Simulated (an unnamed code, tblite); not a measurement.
Isomers of Zn6O7 (singlet), found by a short tight-binding search and relaxed with r2SCAN-D4/def2-SVP in the unnamed code.

The xTB rows come from tblite.

B: It holds 1 O–O bond.

Other spin states weren't relaxed.

A:

```xyz
13

Zn   -1.979    0.521   -2.308
Zn    1.511   -0.742    2.585
Zn    2.108    1.637    0.904
Zn    0.310    2.289   -1.616
Zn   -2.261   -2.076   -0.829
Zn   -0.535   -2.701    1.590
O     0.726   -2.306    2.749
O     2.289    0.832    2.468
O    -2.772   -1.039   -2.153
O     2.060    1.629   -1.049
O     1.577    3.018   -0.346
O    -1.805   -3.165    0.471
O    -1.229    2.105   -2.467
```

B:

```tsv
atom	x (Å)	y (Å)	z (Å)
Zn1	0.6606	0.9546	1.7422
Zn2	-1.6896	0.4683	0.2456
Zn3	1.5862	-0.3517	-0.7060
Zn4	0.2141	2.1379	-0.6051
Zn5	-0.6596	-1.6378	-1.3654
Zn6	0.0085	-1.7045	1.2153
O7	-1.7279	-1.3875	0.1864
O8	0.5803	-0.6548	2.5870
O9	-0.8695	1.9750	1.0027
O10	0.0337	-0.0298	-2.2056
O11	-0.9176	1.0237	-1.7225
O12	1.7876	1.3196	0.0795
O13	0.9932	-2.1131	-0.4540
```

Question: Estimate which lies lowest at each level, and how far above it the others are (kJ/mol).

Answer: 
```
             level      A    B
          GFN1-xTB   75.6  0.0
          GFN2-xTB  409.7  0.0
   PBE-D4/def2-SVP  210.7  0.0
r2SCAN-D4/def2-SVP  227.6  0.0
  PBE0-D4/def2-SVP  230.6  0.0
```
Point groups (tolerance 0.1 Å): A Cs, B C2. Lower isomers may exist.

Wall times with 13 atoms in the input: PBE-D4/def2-SVP single point in the unnamed code (2 runs), 7 to 8.5 s each on 6 threads; r2SCAN-D4/def2-SVP single point in the unnamed code (2 runs), 14 to 18 s each on 6 threads; PBE0-D4/def2-SVP single point in the unnamed code (2 runs), 14 to 20 s each on 6 threads. They ran on Arm Neoverse V1. The hosts were shared, and the unnamed code was a development build.
